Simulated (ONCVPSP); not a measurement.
# Pseudopotential generation for Fr (Z = 87): ONCV, PBE, fully relativistic.

```json
{"Element": "Fr (Z = 87)", "Generator": "ONCVPSP 4.0.1", "Type": "optimised norm-conserving Vanderbilt (ONCV)", "Functional": "PBE", "Relativity": "fully relativistic", "Frozen core": "[Xe] 4f14 5d10", "Valence charge": "9", "Reference configuration": "6s2 6p6 7s1", "Partial waves": "6s+7s: rc 2.80 bohr, ncon 4, nbas 7, qcut 5.2 1/bohr, 2 projectors; 6p: rc 2.95 bohr, ncon 3, nbas 6, qcut 6.7 1/bohr, 2 projectors, debl 1.7 Ha; d scattering state at 0.04 Ha: rc 2.90 bohr, ncon 4, nbas 7, qcut 3.9 1/bohr, 2 projectors, debl 3.8 Ha", "Local potential": "polynomial inside 1.95 bohr (lpopt 5, dvloc0 4 Ha)", "Core correction": "Teter function, fcfact 2.75, rcfact 1.3"}
```

Open shells are filled in proportion to 2j + 1.

All-electron outer shells of the reference configuration (PBE, scalar-relativistic, ld1.x):

| shell | level (eV) | outermost node (bohr) | outermost maximum (bohr) |
| --- | --- | --- | --- |
| 6s | -28.45 | 0.88 | 1.58 |
| 6p | -12.21 | 1.01 | 1.93 |
| 7s | -2.17 | 2.12 | 4.58 |

Results:

| Property | Result |
| --- | --- |
| Cutoffs needed | 8.0 Ha and 10.0 Ha (the cutoffs (Ha) at which the residual kinetic energy of the hardest occupied pseudo-wave falls to 1 and 0.1 mHa per electron) The cutoffs count occupied waves only; projector 2 of the d channel, the hardest unoccupied one, needs 20 Ha at the loose tolerance. |
| Ghost test | no bound ghost flagged; GHOST(+) flagged for s at 146.9 eV |
| Largest excitation error | -11 meV (all-electron minus pseudo) for 6s2 6p5 7s1, out of 4 test configurations |
| rms error of d²Exc/dni dnj | 7.00 mHa without and 3.65 mHa with the model core |

Generation and tests took about 5.7 s on one core of a shared server CPU.
